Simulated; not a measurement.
Species: Ge21+. Configuration: [Ne] 3s1 (the NIST ground configuration). Method: Dirac Kohn-Sham, relativistic LDA (MacDonald-Vosko exchange, VWN5 correlation), spin-unpolarised, spherical densities, finite nucleus; Fermi nuclear charge, rms radius 4.0742 fm; computed with a radial shooting solver on a logarithmic mesh with Libxc functionals.

Unscreened Slater integrals over Kohn-Sham orbitals (hartree). Large and small components are both included.

F0(3s1/2,3s1/2): 1.7494
F0(3s1/2,2p3/2): 2.2923
G1(3s1/2,2p3/2): 0.23553
F0(3s1/2,2p1/2): 2.2991
G1(3s1/2,2p1/2): 0.23665
F0(3s1/2,2s1/2): 2.2453
G0(3s1/2,2s1/2): 0.18960
F0(2p3/2,2p3/2): 5.0260
F2(2p3/2,2p3/2): 2.3870
F0(2p3/2,2p1/2): 5.0743
G2(2p3/2,2p1/2): 2.3828
F0(2p3/2,2s1/2): 4.6258
G1(2p3/2,2s1/2): 2.6393
F0(2p1/2,2p1/2): 5.1243
F0(2p1/2,2s1/2): 4.6614
G1(2p1/2,2s1/2): 2.6253
F0(2s1/2,2s1/2): 4.3695

Run time: the calculation behind this needed 0.04 s of wall time on one thread (processor not recorded).
